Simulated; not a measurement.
Task: Isoelectronic series with 16 electrons, all held in the configuration [Ne] 3s2 3p4, which need not be the ground one along the series. All-electron calculation, Dirac Kohn-Sham, LDA (Slater exchange, Perdew-Wang correlation), spin-unpolarised, spherical densities, point nucleus; open shells are shared between the two j in proportion to 2j + 1. Program: a radial shooting solver on a logarithmic mesh with Libxc functionals. Total energies (hartree) and mean radii <r> (bohr):

| ion | E (hartree) | 3p3/2 | 3p1/2 | 3s1/2 |
|---|---|---|---|---|
| S | -397.83301 | 2.076 | 2.065 | 1.694 |
| Ge16+ | -1964.02624 | 0.5358 | 0.5299 | 0.5417 |
| Zr24+ | -3220.54550 | 0.3963 | 0.3896 | 0.4043 |
| Cd32+ | -4808.58839 | 0.3142 | 0.3065 | 0.3210 |
| Ba40+ | -6745.7164 | 0.2600 | 0.2511 | 0.2647 |
| Gd48+ | -9055.3138 | 0.2213 | 0.2113 | 0.2238 |
| Hf56+ | -11768.5099 | 0.1923 | 0.1810 | 0.1925 |
| Hg64+ | -14927.2413 | 0.1696 | 0.1569 | 0.1675 |
| Ra72+ | -18589.3430 | 0.1514 | 0.1372 | 0.1470 |
| Cm80+ | -22837.5609 | 0.1365 | 0.1205 | 0.1297 |
| Rf88+ | -27796.9404 | 0.1239 | 0.1060 | 0.1145 |
| Cn96+ | -33672.7344 | 0.1133 | 0.09299 | 0.1009 |

Estimate the row of Cr8+.

Result: E (hartree) -1026.07748; 3p3/2 0.8312; 3p1/2 0.8257; 3s1/2 0.8165.

Time and hardware: 13 timed runs behind this took 0.1 to 5.5 s of wall time each (median 0.1 s), on one thread of Arm Neoverse N1. The hosts were shared with other jobs.
